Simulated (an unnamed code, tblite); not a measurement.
Removing an electron: SnH2Me(vinyl) (C3H8Sn). Total charge 0; singlet. Geometry: PBE-D4/def2-SVP. The unnamed code, gas phase; energy differences of separate SCF runs; the oxidised species was run as a doublet alone.

```tsv
atom	x (Å)	y (Å)	z (Å)
Sn1	-0.1325	-0.2418	0.9375
H2	-0.8497	-1.5438	1.8326
H3	1.2755	0.3344	1.7702
C4	-1.5889	1.3543	0.7107
H5	-1.9180	1.7122	1.7051
H6	-2.4695	0.9826	0.1523
H7	-1.1355	2.1956	0.1527
C8	0.5248	-0.9415	-0.9941
C9	1.8013	-0.8473	-1.4100
H10	-0.2257	-1.3895	-1.6721
H11	2.5964	-0.4120	-0.7784
H12	2.1220	-1.2032	-2.4064
```

In the def2 sets Sn takes a core potential; there is no spin–orbit coupling. The xTB rows come from tblite.

| level | −HOMO (eV) | vertical IE (eV) | −LUMO (eV) | HOMO–LUMO gap (eV) |
| --- | --- | --- | --- | --- |
| GFN1-xTB | 11.70 | 14.51 | 7.11 | 4.60 |
| GFN2-xTB | 10.97 | 13.69 | 6.26 | 4.71 |
| PBE-D4/def2-TZVP | 6.55 | 9.28 | 1.33 | 5.22 |
| r2SCAN-D4/def2-TZVP | 6.76 | 9.32 | 1.11 | 5.65 |
| PBE0-D4/def2-TZVP | 7.65 | 9.51 | 0.34 | 7.31 |

 Raw xTB energy differences between charge states are shifted by several eV; the methods need an empirical correction for them.

Hardware: 10 timed runs behind this (inputs of 12 atoms), on 1 to 4 threads of Intel Xeon at 2.5 GHz. The unnamed code was a development build.
